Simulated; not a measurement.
The xenon ion Xe4+, 50 electrons, occupied as [Kr] 4d8 5s2 5p4 (not the ground configuration).

Method: Dirac Kohn-Sham, RPBE, spin-unpolarised, spherical densities, finite nucleus; open shells fill j = l - 1/2 first; Fermi nuclear charge, rms radius 4.7859 fm; computed with a radial shooting solver on a logarithmic mesh with Libxc functionals.

Energy parts (hartree):
total: -7441.82878
kinetic: 7906.98440
electron-nucleus: -17978.84130
Hartree: 2814.99140
exchange-correlation: -184.96328

Orbitals (lengths in bohr, moments of r in powers of bohr):
| orbital | occ. | eigenvalue (hartree) | <r^4> | <r^2> |
|---|---|---|---|---|
| 1s1/2 | 2 | -1264.743 | 2.434e-06 | 0.0009637 |
| 2s1/2 | 2 | -198.9592 | 0.0004110 | 0.01543 |
| 2p1/2 | 2 | -187.0634 | 0.0002617 | 0.01139 |
| 2p3/2 | 4 | -175.1355 | 0.0003164 | 0.01267 |
| 3s1/2 | 2 | -42.69819 | 0.01743 | 0.1070 |
| 3p1/2 | 2 | -37.75930 | 0.01653 | 0.1018 |
| 3p3/2 | 4 | -35.48989 | 0.01911 | 0.1097 |
| 3d3/2 | 4 | -26.81557 | 0.01532 | 0.09170 |
| 3d5/2 | 6 | -26.33551 | 0.01604 | 0.09398 |
| 4s1/2 | 2 | -9.60998 | 0.4672 | 0.5666 |
| 4p1/2 | 2 | -7.84247 | 0.5627 | 0.6132 |
| 4p3/2 | 4 | -7.37425 | 0.6456 | 0.6569 |
| 4d3/2 | 4 | -4.49121 | 1.067 | 0.8105 |
| 4d5/2 | 4 | -4.41195 | 1.115 | 0.8283 |
| 5s1/2 | 2 | -2.47282 | 12.74 | 2.991 |
| 5p1/2 | 2 | -1.97312 | 19.09 | 3.630 |
| 5p3/2 | 2 | -1.89365 | 21.61 | 3.866 |

The highest occupied level is 5p3/2 at -51.529 eV. Summed over all electrons, <r^2> = 34.41 bohr^2, which gives a Langevin (diamagnetic) susceptibility term of -27.3 x 10^-6 cm^3/mol. The density falls to 0.001 e/bohr^3 at r = 3.46 bohr.

Cost: the run behind this took 0.19 s (wall time) on one thread (processor not recorded).
